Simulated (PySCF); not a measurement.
The vertical singlet excitations below were computed for one of the candidates. Level of theory: TDDFT CAM-B3LYP/def2-SVPD, vertical, gas phase, core orbitals frozen in the response (PySCF). Geometries: GFN2-xTB, one conformer each.

```
state  E (eV)       f  main configurations (H = HOMO, L = LUMO)
   S1    5.49  0.0021                     H→L (89%), H→L+2 (9%)
   S2    5.97  0.0076                               H→L+1 (76%)
   S3    6.06   0.019                               H-1→L (82%)
   S4    6.25   0.062                  H→L+4 (56%), H→L+3 (29%)
   S5    6.39  0.0087                               H→L+2 (66%)
   S6    6.50   0.050   H-1→L+1 (34%), H→L+3 (18%), H→L+5 (11%)
   S7    6.60   0.028   H-1→L+1 (41%), H→L+3 (21%), H→L+4 (18%)
   S8    6.70   0.066  H-1→L+4 (25%), H→L+3 (16%), H-1→L+2 (9%)
```

Problem. Which candidate is it?
A. `N#C[SiH2]C[C@@H](F)[SiH2]N`
B. `[SiH3][SiH2]n1cccc1`
C. `N#C[SiH2]C[C@H](F)[SiH3]`
D. `N#CCC[C@@H](F)[SiH3]`

Solution. B. Its S1, at 5.49 eV, is the lowest among the candidates; the nearest of the others has S1 at 6.51 eV. S1 is HOMO→LUMO (89%), HOMO→LUMO+2 (9%). Löwdin shares by element: HOMO carbon 84% (atoms not listed hold the other 16%); LUMO silicon 57%, hydrogen 17% or more (atoms not listed hold the other 26%). At the same level the other candidates give, for their lowest levels:
- `N#C[SiH2]C[C@H](F)[SiH3]`: 7.19 eV (f 0.001); 7.35 eV (f 0.012); 7.49 eV (f 0.018); 7.59 eV (f 0.064); 7.72 eV (f 0.112); T1 6.01 eV; HOMO -9.78, LUMO 0.44 eV
- `N#C[SiH2]C[C@@H](F)[SiH2]N`: 6.51 eV (f 0.020); 7.18 eV (f 0.002); 7.31 eV (f 0.013); 7.44 eV (f 0.073); 7.49 eV (f 0.008); T1 6.01 eV; HOMO -9.23, LUMO 0.53 eV
- `N#CCC[C@@H](F)[SiH3]`: 7.84 eV (f 0.001); 7.91 eV (f 0.027); 8.18 eV (f 0.010); 8.22 eV (f 0.010); 8.31 eV (f 0.004); T1 6.53 eV; HOMO -10.12, LUMO 0.86 eV

Conformer computed: `[SiH3:1][SiH2:2][n:3]1[cH:4][cH:5][cH:6][cH:7]1`: Si1–Si2–N3–C4 -110°.
Triplets come from the Tamm–Dancoff approximation.

Cost: 4 timed runs behind this (TDDFT CAM-B3LYP/def2-SVPD; inputs of 15 to 17 atoms) took 43 s to 2.6 min of wall time each, on one thread of Arm Neoverse N1 (where recorded). Some hosts were shared with other jobs.
